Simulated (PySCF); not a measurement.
# Inner-shell spinors of the heavy atoms in SMILES O=C=CCI, C₃H₃IO

Mapped SMILES: `[O:1]=[C:2]=[CH:3][CH2:4][I:5]`. Each H is labelled by its parent atom.

[PySCF 2.14.0: core levels; PBE0/pcJ-1 (dyall-v2z on I), gas phase, Gaussian nuclear model, structure from PBE0-D3(BJ)/def2-SVP]

Spinor energies are not binding energies: they lack relaxation and carry the functional's self-interaction error, while the splittings of deep shells compare well with spectra.

Task: List the spinor energies −ε of I5 between 25 eV and 9 keV with their spin–orbit splittings (spin–orbit X2C-1e with SNSO screening).

Result: 
```json
{"shell": "2s", "−ε (eV)": "5125.8", "splitting (eV)": ""}
{"shell": "2p1/2", "−ε (eV)": "4805.6", "splitting (eV)": "298.19"}
{"shell": "2p3/2", "−ε (eV)": "4507.4", "splitting (eV)": ""}
{"shell": "3s", "−ε (eV)": "1044.8", "splitting (eV)": ""}
{"shell": "3p1/2", "−ε (eV)": "912.3", "splitting (eV)": "56.70"}
{"shell": "3p3/2", "−ε (eV)": "855.6", "splitting (eV)": ""}
{"shell": "3d3/2", "−ε (eV)": "622.8", "splitting (eV)": "11.76"}
{"shell": "3d5/2", "−ε (eV)": "611.1", "splitting (eV)": ""}
{"shell": "4s", "−ε (eV)": "187.23", "splitting (eV)": ""}
{"shell": "4p1/2", "−ε (eV)": "140.41", "splitting (eV)": "11.09"}
{"shell": "4p3/2", "−ε (eV)": "129.32", "splitting (eV)": ""}
{"shell": "4d3/2", "−ε (eV)": "53.63", "splitting (eV)": "1.76"}
{"shell": "4d5/2", "−ε (eV)": "51.87", "splitting (eV)": ""}
```

Task: What binding energies does ΔSCF with one localised hole give?

Result: 
```csv
atom,line,binding energy (eV),−ε less binding energy (eV),partner line (eV)
I5,3d5/2,623.25,-12.17,3d3/2 635.01
```

−ε falls short of the binding energy where the functional's self-interaction lifts the orbital by more than relaxation lowers the ion. The partner line adds the orbital splitting. Absolute values are off by a few eV, shifts between compounds are better.

The PySCF run behind this (8 atoms in its input) took 91 s on one thread of Intel Xeon Platinum 8488C, with a peak memory of 1.2 GiB. The host was shared with other jobs, which can slow a run.
